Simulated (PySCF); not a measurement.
**Electron correlation in Fm⁸⁹⁺ (fermium, charge +89)**

[Ne] 3s1, 2S determinant. All numbers are calculated (PySCF 2.14, the spin-free X2C one-electron Hamiltonian (Gaussian nucleus), in an uncontracted even-tempered set (16 s from 36 bohr⁻², ratio 2.5; 13 p from 46 bohr⁻², ratio 2.5; 4 d from 170 bohr⁻², ratio 2.7; 4 f from 250 bohr⁻², ratio 2.7)). Frozen: 1s2; 9 electrons correlated; the 18 highest virtual orbitals of each spin left out.

```
  level  correlation energy (mhartree)
   CCSD                        -403.09
    (T)                          -0.04
CCSD(T)                        -403.13
```

Diagnostics: T1 = 2.0e-05, D1 = 0.0001, largest double amplitude 0.001.

Cost of the coupled-cluster step: of the order of 29 core-seconds, for 9 correlated electrons.

At this charge the one-electron X2C treatment keeps the bare 1/r₁₂, with no two-electron picture change or Breit term. The effect here is smaller than on the frozen 1s shell; and a scalar Hamiltonian misses the large spin-orbit splitting of the p shells, which matters for ns² → np² pairs.
